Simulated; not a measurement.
U33+, 59 electrons, occupied as [Kr] 4d10 4f13. Method: scalar-relativistic Kohn-Sham, BLYP, spin-polarised, spherical densities, finite nucleus; open shells are filled with parallel spins first (spin-orbit coupling, left out, can overturn this in heavy ions); Fermi nuclear charge, rms radius 5.8571 fm; computed with a radial shooting solver on a logarithmic mesh with Libxc functionals.

Unscreened Slater integrals over Kohn-Sham orbitals (cm^-1). They are taken over the spin-up orbitals.

integral    value
F0(4f,4f)  594040
F2(4f,4f)  311070
F4(4f,4f)  202040
F6(4f,4f)  147500
F0(4f,4d)  575930
F2(4f,4d)  287760
F4(4f,4d)  186950
G1(4f,4d)  309160
G3(4f,4d)  208300
G5(4f,4d)  151530
F0(4f,4p)  583250
F2(4f,4p)  295730
G2(4f,4p)  244610
G4(4f,4p)  176380
F0(4d,4d)  567630
F2(4d,4d)  289970
F4(4d,4d)  196350
F0(4d,4p)  573900
F2(4d,4p)  295050
G1(4d,4p)  370800
G3(4d,4p)  235550
F0(4p,4p)  581600
F2(4p,4p)  303690

Derived for the open shells (J is the average intra-shell exchange parameter used in DFT+U). 4f: F4/F2 = 0.650, F6/F2 = 0.474, J = (286 F2 + 195 F4 + 250 F6)/6435 = 25680 cm^-1.

The calculation behind this needed 0.23 s of wall time on one thread (processor not recorded).
